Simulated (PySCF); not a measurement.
**Removing the step error of a finite difference**

System: C₂H₆BFO (SMILES CCB(O)F), singlet, geometry from GFN2-xTB. Level: PySCF with PBE/6-31G, polarisability. Sums are taken with unrounded values, so a last digit can differ.

Second differences of the energy in a field along z gave a polarisability along z of 36.359 bohr³ at step 0.005 and 36.438 bohr³ at step 0.02 (atomic units).

Question: Extrapolate to zero step.

Answer: The leading error of a symmetric difference goes as h², so A(h) = A0 + c h². Then c = (36.438 - (36.359))/(0.02² - 0.005²) = 213 (atomic units) and A0 = 36.359 - c × 0.005² = 36.353 bohr³. The analytic value from the same program and level is 36.353 bohr³: the smaller step missed it by 0.005, the extrapolation by 0.000.
